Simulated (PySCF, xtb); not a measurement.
C₃H₁₀Si₂, SMILES [SiH3][C@H]1C[C@@H]1[SiH3].

GFN2-xTB (xtb 6.7.1) at its own geometry gives an orbital gap of 5.45 eV and a dipole moment of 0.17 D.

The structure is a stationary point at ωB97X-D3(BJ)/def2-SVP. The structure was generated by enumeration; whether it is a known compound was not checked.

Problem. What does PySCF with PBE/def2-TZVP give? (Estimate from the structure and the level; the computed values follow.)

Solution. gap 6.79 eV (levels -7.03 and -0.24 eV), dipole 0.52 D.
